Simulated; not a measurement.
Species: Po+. Configuration: [Xe] 4f14 5d8 6s2 6p5 (not the ground configuration).

All-electron calculation, scalar-relativistic Kohn-Sham, PBE, spin-polarised, spherical densities, point nucleus; open shells are filled with parallel spins first (spin-orbit coupling, left out, can overturn this in heavy ions). Program: a radial shooting solver on a logarithmic mesh with Libxc functionals.

Energy parts (hartree):
| part | energy |
|---|---|
| total | -22190.0494 |
| kinetic | 25274.1965 |
| electron-nucleus | -55487.4299 |
| Hartree | 8425.0387 |
| exchange-correlation | -401.8546 |

Orbitals (lengths in bohr, moments of r in powers of bohr; <r^-3> diverges for s and p1/2):
| orbital | occ. | eigenvalue (hartree) | <r^4> | <1/r> | <r> | <r^-3> |
|---|---|---|---|---|---|---|
| 1s up | 1 | -3429.180 | 3.128e-07 | 105.4 | 0.01553 | - |
| 1s down | 1 | -3429.180 | 3.128e-07 | 105.4 | 0.01553 | - |
| 2s up | 1 | -619.5842 | 0.00004470 | 24.76 | 0.06536 | - |
| 2s down | 1 | -619.5742 | 0.00004470 | 24.76 | 0.06536 | - |
| 2p up | 3 | -528.4524 | 0.00003777 | 21.54 | 0.05968 | 32590 |
| 2p down | 3 | -528.4437 | 0.00003777 | 21.54 | 0.05968 | 32590 |
| 3s up | 1 | -150.9929 | 0.001597 | 9.170 | 0.1687 | - |
| 3s down | 1 | -150.9884 | 0.001596 | 9.170 | 0.1687 | - |
| 3p up | 3 | -125.0582 | 0.001805 | 8.241 | 0.1711 | 7631 |
| 3p down | 3 | -125.0532 | 0.001804 | 8.241 | 0.1711 | 7631 |
| 3d up | 5 | -99.46690 | 0.001385 | 7.719 | 0.1551 | 911.4 |
| 3d down | 5 | -99.45906 | 0.001385 | 7.718 | 0.1551 | 911.3 |
| 4s up | 1 | -35.73971 | 0.03426 | 3.961 | 0.3699 | - |
| 4s down | 1 | -35.72957 | 0.03426 | 3.961 | 0.3700 | - |
| 4p up | 3 | -27.24564 | 0.04631 | 3.546 | 0.3953 | 1903 |
| 4p down | 3 | -27.23611 | 0.04627 | 3.546 | 0.3953 | 1903 |
| 4d up | 5 | -17.67763 | 0.06121 | 3.194 | 0.4142 | 202.4 |
| 4d down | 5 | -17.66654 | 0.06109 | 3.194 | 0.4141 | 202.4 |
| 4f up | 7 | -7.17368 | 0.09073 | 2.816 | 0.4287 | 42.16 |
| 4f down | 7 | -7.16020 | 0.09002 | 2.817 | 0.4282 | 42.21 |
| 5s up | 1 | -7.10502 | 0.7469 | 1.701 | 0.8054 | - |
| 5s down | 1 | -7.04962 | 0.7429 | 1.705 | 0.8041 | - |
| 5p up | 3 | -4.66416 | 1.267 | 1.469 | 0.9113 | 383.7 |
| 5p down | 3 | -4.60031 | 1.264 | 1.472 | 0.9102 | 385.8 |
| 5d up | 5 | -1.91415 | 3.389 | 1.159 | 1.131 | 29.83 |
| 5d down | 3 | -1.84713 | 3.439 | 1.158 | 1.133 | 29.82 |
| 6s up | 1 | -1.09608 | 24.24 | 0.6800 | 1.904 | - |
| 6s down | 1 | -1.05266 | 25.10 | 0.6743 | 1.918 | - |
| 6p up | 3 | -0.58715 | 65.37 | 0.5298 | 2.404 | 49.00 |
| 6p down | 2 | -0.55408 | 70.13 | 0.5219 | 2.439 | 47.14 |

The highest occupied level is 6p down at -15.077 eV. Summed over all electrons, <r^2> = 66.98 bohr^2, which gives a Langevin (diamagnetic) susceptibility term of -53.1 x 10^-6 cm^3/mol.

Run time: the run behind this took 0.54 s of wall time on one thread (processor not recorded).
